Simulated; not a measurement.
Two members of one family (Series InCl2X), computed with an electronic-structure code in the gas phase; def2 core potentials for In, no spin–orbit coupling. The two geometries come from different levels. Binding counts from free atoms in the multiplicity of their measured ground term, without zero-point energy. A dash marks a value that wasn't run or was left out as unsound. The structures are stationary points that may keep the symmetry of their start. Remarks come from the PBE and PBE0 runs and from stability tests at other levels; not every state was tested. HOMO above LUMO (over both spins in singlets and doublets, within one spin in higher multiplets; at PBE or PBE0), or a gap under 0.15 eV within one spin, warns that the state may not be the lowest or that an electron is smeared out.

First: InCl2(SiH3) (singlet, charge 0, PBE0-D4/def2-SVP geometry).

```
atom    x (Å)    y (Å)    z (Å)
 In1  -0.3948  -0.8036  -0.9230
 Cl2  -1.6737  -2.7409  -0.5486
 Cl3   0.0215  -0.5171  -3.2186
 Si4   0.4080   0.7876   0.9165
  H5   1.6732   1.4462   0.4808
  H6   0.6246   0.0161   2.1728
  H7  -0.6588   1.8118   1.1201
```

```csv
level,HOMO (eV),LUMO (eV),gap (eV),vertical IE (eV),vertical triplet (eV),binding per atom (eV)
PBE-D4/def2-SVP,-7.00,-2.71,4.29,–,–,2.71
PBE-D4/def2-TZVP,-7.14,-2.88,4.26,9.75,4.16,2.72
r2SCAN-D4/def2-TZVP,-7.45,-2.74,4.71,9.95,4.21,2.75
PBE0-D4/def2-TZVP,-8.33,-2.20,6.12,10.13,4.40,2.71
BHLYP-D4/def2-TZVP,-9.32,-1.51,7.81,–,–,2.67
```

Remarks: gap within one spin near zero at PBE or PBE0 (triplet).

Second: InCl2Me (singlet, charge 0, r2SCAN-D4/def2-SVP geometry).

| atom | x (Å) | y (Å) | z (Å) |
| --- | --- | --- | --- |
| In1 | -0.108 | -0.947 | -0.293 |
| Cl2 | -1.949 | -1.757 | -1.511 |
| Cl3 | 1.457 | -2.653 | 0.124 |
| C4 | 0.119 | 1.085 | 0.347 |
| H5 | 0.562 | 1.654 | -0.483 |
| H6 | 0.785 | 1.119 | 1.220 |
| H7 | -0.868 | 1.498 | 0.594 |

Problem. Estimate how these quantities change from the first to the second (second minus first).

Solution. 
```json
{"level": "PBE-D4/def2-SVP", "Δ HOMO (eV)": "-0.05", "Δ LUMO (eV)": "0.24", "Δ gap (eV)": "0.29", "Δ vertical IE (eV)": "–", "Δ vertical triplet (eV)": "–", "Δ binding per atom (eV)": "0.56"}
{"level": "PBE-D4/def2-TZVP", "Δ HOMO (eV)": "-0.10", "Δ LUMO (eV)": "0.19", "Δ gap (eV)": "0.29", "Δ vertical IE (eV)": "0.26", "Δ vertical triplet (eV)": "0.20", "Δ binding per atom (eV)": "0.56"}
{"level": "r2SCAN-D4/def2-TZVP", "Δ HOMO (eV)": "-0.11", "Δ LUMO (eV)": "0.28", "Δ gap (eV)": "0.39", "Δ vertical IE (eV)": "0.25", "Δ vertical triplet (eV)": "0.34", "Δ binding per atom (eV)": "0.51"}
{"level": "PBE0-D4/def2-TZVP", "Δ HOMO (eV)": "-0.21", "Δ LUMO (eV)": "0.39", "Δ gap (eV)": "0.59", "Δ vertical IE (eV)": "0.31", "Δ vertical triplet (eV)": "0.37", "Δ binding per atom (eV)": "0.53"}
{"level": "BHLYP-D4/def2-TZVP", "Δ HOMO (eV)": "-0.33", "Δ LUMO (eV)": "0.54", "Δ gap (eV)": "0.87", "Δ vertical IE (eV)": "–", "Δ vertical triplet (eV)": "–", "Δ binding per atom (eV)": "0.47"}
```

Wall-clock times with 7 atoms in the input: PBE-D4/def2-SVP single point (2 runs), 0.6 to 0.85 s each; BHLYP-D4/def2-TZVP single point (2 runs), 1.8 to 2.9 s each; PBE-D4/def2-TZVP single point (6 runs), 1.5 to 4.4 s each; PBE0-D4/def2-TZVP single point (6 runs), 1.8 to 13 s each; r2SCAN-D4/def2-TZVP single point (6 runs), 2.8 to 11 s each; r2SCAN-D4/def2-SVP relaxation, 7.5 s; PBE0-D4/def2-SVP relaxation, 9.5 s. They ran on 4 threads of Arm Neoverse V1 or Arm Neoverse V2. Launch command: `dft run in.yaml --threads 4 --pin off --events-out ev --progress --plain --max-ram 3916MiB`. This isn't a like-for-like benchmark. The hosts were shared with other jobs. The program was a development build.
